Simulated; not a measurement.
An input meant for B2F4⁺, that is B2(F)4 with one electron fewer (charge 1, doublet).

```yaml
crystal:
  periodic: [false, false, false]
  atoms:
    - {symbol: B, position_ang: [-0.492776, -0.787695, -0.216846]}
    - {symbol: F, position_ang: [0.317922, -1.626227, -0.852036]}
    - {symbol: F, position_ang: [-1.659099, -0.903237, 0.161513]}
    - {symbol: B, position_ang: [0.244649, 0.750847, 0.289692]}
    - {symbol: F, position_ang: [0.336787, 1.882153, -0.397428]}
    - {symbol: F, position_ang: [1.190684, 0.916208, 1.473481]}
basis:
  gaussian: {orbitals: def2-mTZVPP}
total_charge: 1
magnetization: {spin_polarized: true, initial_magnetization: 1}
hamiltonian: {xc: {name: wB97X-V}}
scf: {omitted_lower_state_checks: [starts]}
relax: {f_tol: 0.0001, max_steps: 3}
output: {forces: true}
```

```sh
$ dft run in.yaml --threads 4 --pin off --events-out ev --progress --plain --max-ram 3916MiB
```

Problem. Predict how the program answers.

Solution. The SCF steps converged, but the relaxation ran out of steps. The relaxation is allowed too few steps for its threshold.
```
Functional definition: wB97X-V
956 factors; their error is unknown
308 factors; integrals over basis functions are off by at most 4.2e-7 eV
mean field evaluation 1: about -12203.3805 eV, gradient 5.8e1 eV
mean field evaluation 2: about -12195.1272 eV, gradient 8.2e1 eV
mean field evaluation 4: about -12213.4286 eV, gradient 4.1e0 eV
mean field evaluation 8: about -12213.4847 eV, gradient 1.7e-1 eV
mean field evaluation 16: about -12213.5085 eV, gradient 5.3e-3 eV
mean field -12213.50852746 eV, -448.8381597708 hartree, gradient 7.8e-5 eV, S^2 0.756829; 0 other end points of the search recorded, 0 dependent functions left out
reference -12213.50852602 eV, -448.8381597176 hartree; 23, 22 occupied and 111, 112 virtual orbitals, 956 factors
relax step   1: F+E_penalty+E_count = -12213.50852746 eV  Δ(F+E_penalty+E_count) = +0.000e0 eV  max|allowed force component| = 6.555e0 eV/Å  Δτ_max = 0.0000 Å  (45 SCF iters, accepted)
956 factors; their error is unknown
308 factors; integrals over basis functions are off by at most 4.1e-7 eV
mean field evaluation 32: about -12214.7688 eV, gradient 2.4e-5 eV
mean field -12214.76877603 eV, -448.8844730514 hartree, gradient 2.4e-5 eV, S^2 0.753780; 0 other end points of the search recorded, 0 dependent functions left out
reference -12214.76877461 eV, -448.8844729994 hartree; 23, 22 occupied and 111, 112 virtual orbitals, 956 factors
relax step   2: F+E_penalty+E_count = -12214.76877603 eV  Δ(F+E_penalty+E_count) = -1.260e0 eV  max|allowed force component| = 4.336e0 eV/Å  Δτ_max = 0.1826 Å  (45 SCF iters, accepted)
956 factors; their error is unknown
308 factors; integrals over basis functions are off by at most 4.2e-7 eV
mean field -12215.66634399 eV, -448.9174580656 hartree, gradient 1.6e-5 eV, S^2 0.751786; 0 other end points of the search recorded, 0 dependent functions left out
reference -12215.66634254 eV, -448.9174580125 hartree; 23, 22 occupied and 111, 112 virtual orbitals, 956 factors
relax step   3: F+E_penalty+E_count = -12215.66634399 eV  Δ(F+E_penalty+E_count) = -8.976e-1 eV  max|allowed force component| = 1.305e0 eV/Å  Δτ_max = 0.1995 Å  (38 SCF iters, accepted)
Error: geometry relaxation did not converge after 3 steps: max|allowed force component| = 1.30e0 eV/Å (threshold 1.0e-4). Raise `relax.max_steps` over both its present limit and 3, loosen `relax.f_tol`, or start from a geometry closer to equilibrium. Where this run's directory can be resumed (`checkpoint.write`), a resume goes on for up to `relax.max_steps` more
```

Cost: the run behind this (6 atoms in its input) lasted 19 s of wall time on 4 threads of Arm Neoverse V1. The host was shared, and the program was a development build.
